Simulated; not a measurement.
Reactions of `C[SiH2]S[SiH2]F`.

Program: an electronic-structure code. Geometries: PBE0-D4/def2-TZVP. ΔE: electronic, gas phase. CCSD(T)/CBS adds triple-zeta CCSD(T) − MP2 to the extrapolated MP2 energy (def2 sets, frozen cores). This one scheme is used for every species. DFT in def2-TZVPP. def2 core potentials past Kr. For Ga, Sn outer-core shells are correlated without core-valence functions, which leaves a few kJ/mol of doubt a bond. Scalar relativity is left out up to krypton. One conformer a species, not always the lowest.

```tsv
reaction	ωB97M-V (kJ/mol)	ωB97X-V (kJ/mol)	PBE-D4 (kJ/mol)	CCSD/CBS(def2) (kJ/mol)	CCSD(T)/CBS(def2) (kJ/mol)
`C[SiH2]S[SiH2]F` + `[GaH3]` → `C[SiH2]S[SiH2][GaH2]` + H–F	126	126	97	118	112
`C[SiH2]S[SiH2]F` + `[CH3][SnH]([NH2])[OH]` → `C[O][SnH]([CH3])[NH2]` + `F[SiH2]S[SiH3]`	110	104	108	109	110
`C[SiH2]S[SiH2]F` + `OC(F)BCl` → `F[SiH2]S[SiH3]` + `CC(O)(F)BCl`	28	27	33	28	28
`C[SiH2]S[SiH2]F` + `OB(F)F` → `COB(F)F` + `F[SiH2]S[SiH3]`	104	98	103	103	105
```

Largest T1 diagnostic: 0.013, for `[GaH3]`.

Wall-clock times of runs on species here: PBE0-D4/def2-TZVP vibrational analysis (8 runs), 1.2 s to 8.5 min each. They ran on 2 to 4 threads of various AMD EPYC, Arm Neoverse and Intel Xeon processors (where recorded), plus one NVIDIA H100 GPU for one of the runs. Some shared hosts and GPUs; development build.
